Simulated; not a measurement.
Values are calculated unless marked as measured or tabulated.
All-electron atom: Ca IV in [Ne] 3s2 3p5.

Code: a radial shooting solver on a logarithmic mesh with Libxc functionals. Model: Dirac Kohn-Sham, SOGGA, spin-unpolarised, spherical densities, point nucleus; open shells are shared between the two j in proportion to 2j + 1.

Energy parts (hartree):
| part | energy |
|---|---|
| total | -676.80346 |
| kinetic | 682.18600 |
| electron-nucleus | -1588.39224 |
| Hartree | 263.45787 |
| exchange-correlation | -34.05509 |

Orbitals (lengths in bohr, moments of r in powers of bohr; <r^-3> diverges for s and p1/2):
orbital     occ.  eigenvalue (hartree)     <r^2>   <1/r>  <r^-3>
1s1/2          2             -146.2562  0.007956   19.72       -
2s1/2          2             -16.50536    0.1572   4.054       -
2p1/2          2             -13.68574    0.1315   3.981       -
2p3/2          4             -13.55019    0.1334   3.939   184.4
3s1/2          2              -2.90650     1.451   1.245       -
3p1/2    1.66667              -2.19630     1.684   1.136       -
3p3/2    3.33333              -2.18064     1.702   1.128   21.44
3d3/2          0              -1.13121     2.550  0.8738   1.630
3d5/2          0              -1.12995     2.555  0.8725   1.618
4s1/2          0              -0.86776     9.072  0.4738       -

The highest occupied level is 3p3/2 at -59.338 eV. The density falls to 0.001 e/bohr^3 at r = 2.81 bohr.

The calculation behind this took 0.13 s of wall time on one thread (processor not recorded).
